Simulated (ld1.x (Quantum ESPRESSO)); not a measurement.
Transferability test, TM potential for xenon

```
Element                 : xenon (Xe)
Generator               : ld1.x (Quantum ESPRESSO) 7.5
Type                    : norm-conserving Troullier–Martins (Kleinman–Bylander form)
Functional              : BLYP
Relativity              : non-relativistic
Frozen core             : [Ar] 3d10 4s2
Valence charge          : 24
Reference configuration : 4p6 4d10 5s2 5p4 (charge +2)
Partial waves           : 5s (bound): rc 1.25 bohr; 4p (bound): rc 0.70 bohr; 4d (bound): rc 1.35 bohr
Local potential         : the d channel
Core correction         : Bessel-smoothed model core inside 0.55 bohr
```

Occupied shells without a wave of their own: 5p. They enter only through the test configuration that unscreens the potential, and ld1.x also counts them in the model core charge.

Energies are relative to the spin-unpolarised reference configuration 4p6 4d10 5s2 5p4; without spin polarisation the order of configurations can differ from experiment.

ld1.x takes every shell without a wave as core, so the model core holds the 5p electrons as well and exchange and correlation see them twice. This cancels in the reference configuration, but the file is broken for other ones, and its errors say nothing about a proper core correction.

| valence configuration | charge | ΔE all-electron (eV) | error AE − PS (meV) |
| --- | --- | --- | --- |
| 4p6 4d10 5s2 5p6 | 0 | -33.888 | -217 |
| 4p6 4d10 5s2 5p5 | +1 | -21.516 | -50 |
| 4p6 4d10 5s2 5p3 | +3 | 31.421 | -104 |
| 4p6 4d10 5s2 5p5.5 | +0.5 | -28.791 | -122 |
| 4p6 4d10 5s2 5p2 | +4 | 73.381 | -402 |
| 4p6 4d10 5s1 5p6 | +1 | -11.162 | -60 |
| 4p5 4d10 5s2 5p6 | +1 | 113.033 | -111 |

Levels in the configuration 4p6 4d10 5s2 5p5:

```json
{"level": "4p", "all-electron (eV)": "-147.715", "pseudo (eV)": "-147.635"}
{"level": "4d", "all-electron (eV)": "-71.875", "pseudo (eV)": "-71.799"}
{"level": "5s", "all-electron (eV)": "-27.103", "pseudo (eV)": "-26.985"}
{"level": "5p", "all-electron (eV)": "-16.804", "pseudo (eV)": "-16.689"}
```

Note: ghost state, extra bound levels that the all-electron valence spectrum of the same l lacks: s at -170.5 eV. A true bound ghost makes a file unfit for plane-wave use.

The calculation behind this took 1.4 s on one thread (processor not recorded).
